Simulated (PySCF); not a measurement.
C2H11FGeSi2

The system: C2H11FGeSi2, a small molecule; neutral, singlet. The structure, one conformer, was relaxed in the gas phase by PBE0-D3(BJ)/def2-SVP. No frequency run checks that it is a minimum.

SMILES: [F][GeH]([CH2][SiH3])[CH2][SiH3]

```xyz
17

Ge    0.166    1.444   -0.114
C     0.003    0.489    1.569
Si   -1.585   -0.503    1.757
C     0.085    0.259   -1.651
Si    1.304   -1.176   -1.607
F     1.765    2.162   -0.132
H    -0.812    2.629   -0.216
H     0.075    1.223    2.388
H     0.867   -0.190    1.658
H    -1.669   -1.555    0.697
H    -2.773    0.395    1.609
H    -1.652   -1.165    3.095
H    -0.941   -0.145   -1.713
H     0.253    0.861   -2.559
H     2.702   -0.674   -1.456
H     0.996   -2.068   -0.446
H     1.208   -1.986   -2.860
```
Atom numbers follow the order of the file, from 1.

Shieldings: GIAO PBE0/pcSseg-1. Shifts are against computed references at the same level: C TMS (σ 184.4 ppm), H TMS (σ 31.27 ppm), Si TMS (σ 352.0 ppm). Core levels by delta-SCF with SCAN, pcX-2 on the ionised atom and pcseg-1 elsewhere, spin-free X2C (2p3/2 is the spin-free 2p value less a third of a first-order spin-orbit splitting); from the vacuum level, for chosen atoms.

**Question.** Give the shieldings and core levels atom by atom.

**Answer.** 
| atoms | bonded to | σ (ppm) | δ (ppm) | core level (eV) |
| --- | --- | --- | --- | --- |
| Ge1 | 2 C + 1 F + 1 H | 1227.7 | - | - |
| C2 | 1 Ge + 1 Si + 2 H | 190.1 | -5.7 | 1s 290.17 |
| Si3 | 1 C + 3 H | 425.3 | -73.3 | 2p3/2 106.87 |
| C4 | 1 Ge + 1 Si + 2 H | 191.1 | -6.7 | 1s 290.17 |
| Si5 | 1 C + 3 H | 424.6 | -72.6 | 2p3/2 106.75 |
| F6 | 1 Ge | 390.0 | - | 1s 690.73 |
| H7 | 1 Ge | 25.68 | 5.59 | - |
| H8 | 1 C | 30.86 | 0.40 | - |
| H9 | 1 C | 30.78 | 0.49 | - |
| H10 H11 H12 | 1 Si | 27.33 | 3.94 | - |
| H13 | 1 C | 31.44 | -0.17 | - |
| H14 | 1 C | 30.86 | 0.41 | - |
| H15 H16 H17 | 1 Si | 27.19 | 4.08 | - |

Values are those of this one static structure, with the three H of a rotating XH3 group averaged; atoms that internal rotation interchanges would show their mean in an NMR spectrum.

**Question.** By CAM-B3LYP/def2-SVPD (TDDFT singlets, Tamm-Dancoff triplets, ionisation by delta-SCF), where does absorption start, and what does vertical ionisation take?

**Answer.** The lowest singlet lies at 7.70 eV (f 0.021), the strongest of the first 6 at 8.52 eV (f 0.163), the lowest triplet at 7.34 eV; vertical ionisation takes 10.64 eV.

Shieldings and excitations lack spin-orbit coupling, which matters at and next to atoms heavier than Zn.

Run times: 3 timed runs behind this (inputs of 17 atoms) needed 57 s to 7.9 min of wall time each, on one thread of Arm Neoverse V1. Of these: PBE0/pcSseg-1 NMR shielding, 57 s; TDDFT CAM-B3LYP/def2-SVPD, 7.9 min. This isn't a like-for-like benchmark. The hosts were shared with other jobs.
